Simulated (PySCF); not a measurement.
C₆H₁₂Se.
SMILES with atom numbers: `[CH3:1][CH2:2][CH2:3][C@@H:4]1[CH2:5][C@@H:6]1[SeH:7]` (hydrogens: H8, H9, H10 on C1; H11, H12 on C2; H13, H14 on C3; H15 on C4; H16, H17 on C5; H18 on C6; H19 on Se7)

Torsions of this conformer, `[CH3:1][CH2:2][CH2:3][C@@H:4]1[CH2:5][C@@H:6]1[SeH:7]`: C1–C2–C3–C4 180°, C2–C3–C4–C5 158°, H–Se7–C6–C5 -149°.

The closed-shell ground state was solved at several levels (PySCF, density fitting, gas phase). Isolated species at its PBE0-D3(BJ)/def2-SVP geometry (one conformer only). The calculation is non-relativistic and has no spin–orbit coupling, an omission that weighs most on selenium.

| level | basis functions | HOMO (eV) | LUMO (eV) | gap (eV) | dipole (D) |
| --- | --- | --- | --- | --- | --- |
| B3LYP/pcJ-1 (pcSseg-1 on Se) | 323 | -6.17 | 0.14 | 6.31 | 1.34 |
| PBE0/pcSseg-1 | 203 | -6.44 | 0.36 | 6.80 | 1.41 |
| B3LYP/pcSseg-1 | 203 | -6.17 | 0.13 | 6.30 | 1.32 |

What might B3LYP/def2-SVPD (257 basis functions) give for the same quantities?

HOMO -6.23 eV, LUMO -0.16 eV, gap 6.07 eV, dipole 1.46 D.

Over all these levels, which gives the widest orbital gap and which the narrowest?

PBE0/pcSseg-1 (global hybrid, 25 % exact exchange) has the widest, 6.80 eV, and B3LYP/def2-SVPD (global hybrid, 20 % exact exchange) the narrowest, 6.07 eV. Functional and basis both differ between the two, so the spread mixes both effects.

How much does the basis alone move the frontier levels among the 3 B3LYP rows (the withheld one included)?

The HOMO by 0.06 eV and the LUMO by 0.30 eV. By rising basis size (HOMO, LUMO in eV): pcSseg-1 -6.17, 0.13; def2-SVPD -6.23, -0.16; pcJ-1 (pcSseg-1 on Se) -6.17, 0.14.

How far do the dipole and the HOMO energy spread over the levels?

The dipole runs from 1.32 to 1.46 D (mean 1.38 D) and the HOMO from -6.44 to -6.17 eV.

Time and hardware: 4 timed runs behind this (inputs of 19 atoms) took 32 s to 2.6 min of wall time each, on one thread of Arm Neoverse N1 (where recorded). Of these: B3LYP/pcSseg-1 NMR shielding, 32 s; PBE0/pcSseg-1 NMR shielding, 37 s; TDDFT B3LYP/def2-SVPD, 1.8 min. Each time covers all that its run computed. Some hosts were shared with other jobs, which can slow a run.
